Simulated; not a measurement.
Species: the lutetium ion Lu4+. Configuration: [Xe] 4f13.

Calculated with a radial shooting solver on a logarithmic mesh with Libxc functionals: Dirac Kohn-Sham, LDA (Slater exchange, Perdew-Zunger correlation), spin-unpolarised, spherical densities, finite nucleus; open shells fill j = l - 1/2 first; Fermi nuclear charge, rms radius 5.37 fm.

Energy parts (eV):
total: -396392.13
kinetic: 441616.10
electron-nucleus: -982619.80
Hartree: 152545.92
exchange-correlation: -7934.36

Orbitals (lengths in bohr, moments of r in powers of bohr):
| orbital | occ. | eigenvalue (eV) | <r^4> | small-component weight |
|---|---|---|---|---|
| 1s1/2 | 2 | -63137.37 | 7.093e-07 | 7.10e-02 |
| 2s1/2 | 2 | -10783.59 | 0.0001079 | 1.60e-02 |
| 2p1/2 | 2 | -10300.18 | 0.00006541 | 1.61e-02 |
| 2p3/2 | 4 | -9184.020 | 0.00009212 | 1.46e-02 |
| 3s1/2 | 2 | -2481.862 | 0.004040 | 5.20e-03 |
| 3p1/2 | 2 | -2267.077 | 0.003590 | 5.15e-03 |
| 3p3/2 | 4 | -2029.106 | 0.004630 | 4.74e-03 |
| 3d3/2 | 4 | -1662.419 | 0.003193 | 4.63e-03 |
| 3d5/2 | 6 | -1610.420 | 0.003452 | 4.51e-03 |
| 4s1/2 | 2 | -532.9191 | 0.09695 | 1.70e-03 |
| 4p1/2 | 2 | -445.3729 | 0.1072 | 1.61e-03 |
| 4p3/2 | 4 | -390.8358 | 0.1390 | 1.46e-03 |
| 4d3/2 | 4 | -246.3701 | 0.1858 | 1.27e-03 |
| 4d5/2 | 6 | -236.3792 | 0.2020 | 1.22e-03 |
| 4f5/2 | 6 | -58.7107 | 0.8452 | 8.13e-04 |
| 4f7/2 | 7 | -57.0961 | 0.9099 | 7.95e-04 |
| 5s1/2 | 2 | -105.7856 | 3.155 | 3.69e-04 |
| 5p1/2 | 2 | -80.4740 | 4.823 | 3.03e-04 |
| 5p3/2 | 4 | -72.6860 | 6.379 | 2.65e-04 |

The highest occupied level is 4f7/2 at -57.096 eV. Summed over all electrons, <r^2> = 29.14 bohr^2, which gives a Langevin (diamagnetic) susceptibility term of -23.1 x 10^-6 cm^3/mol. The electron density at the nucleus is 1.107e+06 e/bohr^3. For comparison, the ionisation energy in NIST's Atomic Spectra Database is 66.8 eV (semi-empirical). In exact Kohn-Sham theory the highest level is minus the ionisation energy, but local and semilocal functionals leave it too shallow, through self-interaction and a potential that decays too fast; potentials with the right tail come closer.

Beside tabulated values, note that spin-unpolarised runs miss the spin-polarisation part of the exchange energy of open shells.

Run time: the calculation behind this needed 0.15 s of wall time on one thread (processor not recorded).
